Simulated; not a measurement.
C₇H₁₆CuN₂P⁻, that is Cu(nacnacMe)(PH3) with one electron more. Charge -1, multiplicity 2. Geometry r2SCAN-D4/def2-SVP, that of the neutral singlet; atoms count from 1.

```xyz
27

Cu   -0.453    0.517    1.225
N     1.281    0.701    0.416
C     2.352    1.449    1.043
C     1.508    0.124   -0.765
C     2.868    0.271   -1.410
C     0.550   -0.633   -1.480
C    -0.787   -0.961   -1.154
C    -1.535   -1.811   -2.157
N    -1.406   -0.575   -0.037
C    -2.780   -0.985    0.175
H     3.254    0.836    1.235
H     2.007    1.836    2.013
H     2.681    2.319    0.440
H     3.123    1.332   -1.569
H     3.661   -0.146   -0.766
H     2.910   -0.241   -2.380
H     0.900   -1.032   -2.434
H    -0.915   -2.036   -3.033
H    -2.452   -1.306   -2.503
H    -1.856   -2.767   -1.709
H    -2.912   -2.084    0.164
H    -3.474   -0.574   -0.585
H    -3.120   -0.624    1.156
P    -1.154    1.355    3.058
H    -0.291    1.738    4.134
H    -2.100    0.701    3.908
H    -1.857    2.597    3.016
```

Single mean-field runs in def2-TZVP are fitted with def2-universal-jkfit. The highest occupied level of the charge -1 doublet lies above zero (up to 2.59 eV). By energy differences it is unbound by 1.21 eV (vertical, to the charge 0 singlet, at PBE0-D4/def2-TZVP) and held by the finite basis.

Estimate the Mulliken populations from the PBE0/def2-TZVP orbitals of the program.


```tsv
atom	charge (e)	spin (α − β)	d electrons
Cu1	-0.10	0.04	9.73
N2	-0.21	0.07	–
C3	-0.31	0.00	–
C4	0.18	0.32	–
C5	-0.39	-0.03	–
C6	-0.38	-0.15	–
C7	0.18	0.24	–
C8	-0.39	-0.02	–
N9	-0.22	0.18	–
C10	-0.31	-0.01	–
H11	0.07	0.01	–
H12	0.11	0.00	–
H13	0.07	0.01	–
H14	0.09	0.02	–
H15	0.08	0.02	–
H16	0.09	0.00	–
H17	0.03	0.01	–
H18	0.09	0.00	–
H19	0.09	0.02	–
H20	0.09	0.01	–
H21	0.07	0.01	–
H22	0.07	0.01	–
H23	0.11	0.00	–
P24	-0.19	0.14	–
H25	0.05	-0.01	–
H26	0.05	0.00	–
H27	-0.01	0.09	–
```
Mulliken values and Mayer orders depend strongly on the basis.

Where does the spin sit?

Summed by element: Cu 0.04, N 0.25, C 0.34, H 0.22, P 0.14, of 1 unpaired in all. Largest on single atoms: C4 0.32, C7 0.24, N9 0.18.

And the Mayer bond orders between bonded heavy atoms (over 0.3)?

Cu1–N2 0.74 (1.92 Å); Cu1–N9 0.70 (1.92 Å); Cu1–P24 0.89 (2.13 Å); N2–C3 1.05 (1.45 Å); N2–C4 1.36 (1.33 Å); C4–C5 0.97 (1.51 Å); C4–C6 1.36 (1.41 Å); C6–C7 1.44 (1.41 Å); C7–C8 0.97 (1.51 Å); C7–N9 1.37 (1.33 Å); N9–C10 1.04 (1.45 Å).
